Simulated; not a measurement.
Input:

Input:
```yaml
crystal:
  periodic: [false, false, false]
  atoms:
    - {symbol: V, position_ang: [0.06696350, -0.06866436, 0.06437901]}
    - {symbol: O, position_ang: [1.52961613, -0.37756475, -0.28324167]}
    - {symbol: O, position_ang: [-0.47633752, -0.68690409, 1.35985234]}
    - {symbol: Cl, position_ang: [-1.12458758, 1.13064893, -1.16447216]}
basis:
  gaussian:
    orbitals: def2-TZVP
hamiltonian:
  xc: b3lyp
  dispersion: d3bj
total_charge: -1
magnetization: {spin_polarized: true, initial_magnetization: 1}
relax: {f_tol: 0.002, max_steps: 150}
```

Problem. What final total energy does it print?

Solution. -1554.98180 Eh (B3LYP-D3(BJ)/def2-TZVP). The basis has 144 functions.

The spin state was set by rule; other spins were not relaxed.
